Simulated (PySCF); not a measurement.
C₄H₈BF, SMILES F/C=C\B(C)C. Atoms are numbered in the order given.

```xyz
14

C     -2.1094    -1.2234     0.0504
B     -0.8453    -0.2835     0.1074
C     -0.9597     1.1408     0.7749
C      0.4938    -0.7857    -0.5193
C      1.6706    -0.1457    -0.5418
F      1.8643     1.0636    -0.0095
H     -2.7954    -0.8009    -0.7117
H     -1.9119    -2.2698    -0.2300
H     -2.6825    -1.2021     0.9936
H     -0.3449     1.1507     1.6953
H     -1.9880     1.4167     1.0557
H     -0.5305     1.9353     0.1424
H      0.5318    -1.7721    -0.9971
H      2.5979    -0.5286    -0.9848
```

The structure is a stationary point at B3LYP-D3(BJ)/def2-SVP. The structure was generated by enumeration; whether it is a known compound was not checked. The values are those of a single conformer.

All values below come from PBE/def2-TZVP in PySCF.

ESP charges are fitted to the potential on shells at 1.4 to 2.0 van der Waals radii. Atomic charges (e):

```json
[
 {"atom": "C1", "Löwdin": "…", "IAO": "-0.57", "meta-Löwdin": "-0.46", "ESP fit": "-0.86", "Mulliken": "-0.43"},
 {"atom": "B2", "Löwdin": "-0.52", "IAO": "0.27", "meta-Löwdin": "0.19", "ESP fit": "0.95", "Mulliken": "0.15"},
 {"atom": "C3", "Löwdin": "…", "IAO": "-0.58", "meta-Löwdin": "-0.46", "ESP fit": "-0.94", "Mulliken": "-0.42"},
 {"atom": "C4", "Löwdin": "…", "IAO": "-0.33", "meta-Löwdin": "-0.27", "ESP fit": "-0.70", "Mulliken": "-0.26"},
 {"atom": "C5", "Löwdin": "-0.24", "IAO": "0.19", "meta-Löwdin": "0.20", "ESP fit": "0.19", "Mulliken": "0.11"},
 {"atom": "F6", "Löwdin": "0.21", "IAO": "-0.23", "meta-Löwdin": "-0.23", "ESP fit": "-0.14", "Mulliken": "-0.14"},
 {"atom": "H7", "Löwdin": "…", "IAO": "0.17", "meta-Löwdin": "0.14", "ESP fit": "0.19", "Mulliken": "0.14"},
 {"atom": "H8", "Löwdin": "…", "IAO": "0.14", "meta-Löwdin": "0.11", "ESP fit": "0.18", "Mulliken": "0.11"},
 {"atom": "H9", "Löwdin": "…", "IAO": "0.16", "meta-Löwdin": "0.13", "ESP fit": "0.19", "Mulliken": "0.13"},
 {"atom": "H10", "Löwdin": "…", "IAO": "0.17", "meta-Löwdin": "0.14", "ESP fit": "0.22", "Mulliken": "0.13"},
 {"atom": "H11", "Löwdin": "…", "IAO": "0.14", "meta-Löwdin": "0.11", "ESP fit": "0.19", "Mulliken": "0.12"},
 {"atom": "H12", "Löwdin": "…", "IAO": "0.16", "meta-Löwdin": "0.13", "ESP fit": "0.22", "Mulliken": "0.13"},
 {"atom": "H13", "Löwdin": "…", "IAO": "0.16", "meta-Löwdin": "0.13", "ESP fit": "0.20", "Mulliken": "0.11"},
 {"atom": "H14", "Löwdin": "0.13", "IAO": "0.15", "meta-Löwdin": "0.12", "ESP fit": "0.12", "Mulliken": "0.11"}
]
```

Question: Complete the blanks. (Estimate from the structure and the level; the computed values follow.)

Answer: 
- C1, Löwdin: -0.26
- C3, Löwdin: -0.26
- C4, Löwdin: -0.12
- H7, Löwdin: 0.16
- H8, Löwdin: 0.14
- H9, Löwdin: 0.15
- H10, Löwdin: 0.16
- H11, Löwdin: 0.14
- H12, Löwdin: 0.15
- H13, Löwdin: 0.17

Computed Mayer and Wiberg (Löwdin basis) orders of the bonds:
| bond | Mayer | Wiberg |
|---|---|---|
| C1–B2 | 1.06 | 1.31 |
| B2–C3 | 1.07 | 1.31 |
| B2–C4 | 1.06 | 1.21 |
| C4–C5 | 1.79 | 2.00 |
| C5–F6 | 1.11 | 1.79 |
| C1–H7 | 0.92 | 0.83 |
| C1–H8 | 0.95 | 0.87 |
| C1–H9 | 0.94 | 0.86 |
| C3–H10 | 0.92 | 0.84 |
| C3–H11 | 0.95 | 0.87 |
| C3–H12 | 0.94 | 0.85 |
| C4–H13 | 0.91 | 0.78 |
| C5–H14 | 0.97 | 0.87 |
